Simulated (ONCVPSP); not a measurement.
Configuration tests for Cr (Z = 24) (ONCV)

ONCVPSP 4.0.1 input, shortened (lines: element, Z, core and valence counts, functional; n l f; lmax; l rc ep ncon nbas qcut; lloc lpopt rc5 dvloc0; l nproj debl; icmod fcfact rcfact), PBE, scalar-relativistic:

```
  Cr 24.00    3    4        4      upf
    1    0    2.00
    2    0    2.00
    2    1    6.00
    3    0    2.00
    3    1    6.00
    3    2    5.00
    4    1    1.00
    2
    0    1.00    0.00    3    8    8.20
    1    1.70    0.00    4    8    7.20
    2    1.00    0.00    5   10    9.40
    2    5    1.00    0.00
    0    2    0.50
    1    2    1.80
    2    0    2.30
    4    0.55    0.00
```

In the s channel the program set the typed energies aside and used -2.770, 0.250 Ha.

Energies are relative to the spin-unpolarised reference configuration 3s2 3p6 3d5 4p1; without spin polarisation the order of configurations can differ from experiment. Not all tests gave a result: 1 of 4 tests not solved or not reliable.

```tsv
valence configuration	charge	ΔE all-electron (eV)	error AE − PS (meV)
3s2 3p6 3d5 4s1 4p0	0	-3.122	-5.1
3s2 3p6 3d5 4p0	+1	3.780	-11
3s2 3p6 3d4 4p0	+2	19.832	-63
```

Levels in the configuration 3s2 3p6 3d5 4s1 4p0:

```csv
level,all-electron (eV),pseudo (eV)
3s,-73.992,-73.987
3p,-45.443,-45.439
3d,-2.913,-2.905
4s,-4.007,-3.995
```

The ONCVPSP run behind this took 7 s of wall time on one thread (processor not recorded).
